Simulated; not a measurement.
Reactions of `C#[C][SnH2][C]#C`.

Calculated with an electronic-structure code (gas phase, PBE0-D4/def2-TZVP geometries, no zero-point term in ΔE). CBS: MP2 limit from def2 TZ/QZ plus the TZ coupled-cluster correction, frozen cores. DFT in def2-TZVPP. Elements past krypton have def2 core potentials. For Ge, In, Sn outer-core shells are correlated without core-valence functions, which leaves a few kJ/mol of doubt a bond. Scalar relativity is left out up to krypton. One conformer a species, not always the lowest.

```tsv
reaction	MP2/CBS(def2) (kJ/mol)	B2PLYP (kJ/mol)	ωB97X-V (kJ/mol)	HF/CBS(def2) (kJ/mol)
`C#[C][SnH2][C]#C` + `[CH3][GeH2][CH3]` → `C#[C][SnH3]` + `C#[C][GeH]([CH3])[CH3]`	-6	-11	-12	-9
`C#[C][SnH2][C]#C` + `C=NBF` → `C#[C][SnH2][F]` + `C#CBN=C`	34	31	32	42
`C#[C][SnH2][C]#C` + `[Cl][InH][Cl]` → `C#[C][SnH2][Cl]` + `C#[C][InH][Cl]`	15	16	15	15
`C#[C][SnH2][C]#C` + `C[SiH2]SSC` → `C#[C][SnH2][CH3]` + `C#CSS[SiH2]C`	21	19	26	38
`C#[C][SnH2][C]#C` + GeH₄ → `C#[C][SnH3]` + `C#[C][GeH3]`	4	-1	-1	-1
`C#[C][SnH2][C]#C` + `CCCCCC` → `C#[C][SnH2][CH3]` + `C#CCCCCC`	-3	-4	-2	2
`C#[C][SnH2][C]#C` + `BC(F)CCl` → `[BH2][SnH2][C]#C` + `C#CC(F)CCl`	48	47	46	52
`C#[C][SnH2][C]#C` + `C1[SiH2]S1` → `C#C[SiH]1CS1` + `C#[C][SnH3]`	-19	-24	-22	-18
`C#[C][SnH2][C]#C` + `[OH][GeH2][SiH3]` → `C#C[O][GeH2][SiH3]` + `C#[C][SnH3]`	102	85	76	88
`C#[C][SnH2][C]#C` + `CCF` → `C#[C][SnH2][F]` + `C#CCC`	-104	-98	-98	-95
```

Problem. Give the CCSD(T)/CBS values in the same order. (Best estimate.)

Solution. Computed: -7, 34, 16, 26, 3, 0, 47, -18, 97, -97 kJ/mol.

Largest T1 diagnostic: 0.016, for `C#CBN=C`.

Wall-clock times of runs on species here (4 to 20 atoms): PBE0-D4/def2-TZVPP single point (26 runs), 0.7 to 16 s each on 2 to 4 threads, plus one NVIDIA H100 GPU for 5 of the runs; PBE0-D4/def2-TZVP vibrational analysis (20 runs), 17 s to 11 min each on 2 to 4 threads, plus one NVIDIA H100 GPU for one of the runs. They ran on various AMD EPYC, Arm Neoverse and Intel Xeon processors (where recorded). Some hosts and some GPUs were shared with other jobs. The program was a development build.
